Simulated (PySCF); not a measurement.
Isomers of C4H12O2Si2, one conformer each; single-point electronic energies without zero-point terms and without any empirical dispersion term.

Level: PBE0/pcSseg-1 in PySCF, non-relativistic, each on one gas-phase PBE0-D3(BJ)/def2-SVP geometry that isn't relaxed in the solvent. The solvent is an IEF-PCM continuum (van der Waals radii × 1.2). Specific hydrogen bonds and non-electrostatic terms are outside this model.

```tsv
isomer	relative energy, gas (kJ/mol)	dipole (D)
`[SiH3]C[SiH]1OCCCO1`	0.0	1.34
`[SiH3]O[C@@H]1C[SiH2]CCO1`	137.2	0.36
```

Task: How do the relative energies look in chloroform (ε = 4.711)?

Result: 
```tsv
isomer	relative energy, solvent (kJ/mol)	E(solvent) − E(gas) (kJ/mol)	dipole in solvent (D)
`[SiH3]C[SiH]1OCCCO1`	0.0	-12.3	1.60
`[SiH3]O[C@@H]1C[SiH2]CCO1`	139.9	-9.7	0.47
```

The order is unchanged. Conformers: `[SiH3:1][CH2:2][SiH:3]1[O:4][CH2:5][CH2:6][CH2:7][O:8]1` with Si1–C2–Si3–O4 -77°, C2–Si3–O4–C5 115°, Si3–O4–C5–C6 32°, O4–C5–C6–C7 -59°, C5–C6–C7–O8 57°; `[SiH3:1][O:2][C@@H:3]1[CH2:4][SiH2:5][CH2:6][CH2:7][O:8]1` with Si1–O2–C3–C4 -174°, O2–C3–C4–Si5 -70°, C3–C4–Si5–C6 -43°, C4–Si5–C6–C7 43°, Si5–C6–C7–O8 -55°. `[SiH3]C[SiH]1OCCCO1` gains most from the continuum, and it has the largest gas-phase dipole. The gains span 2.6 kJ/mol, the gas-phase energies 137.2 kJ/mol.

Cost: 4 timed runs behind this (PBE0/pcSseg-1 NMR shielding; inputs of 20 atoms) needed 69 to 89 s of wall time each, on one thread of Arm Neoverse N1. The hosts were shared with other jobs.
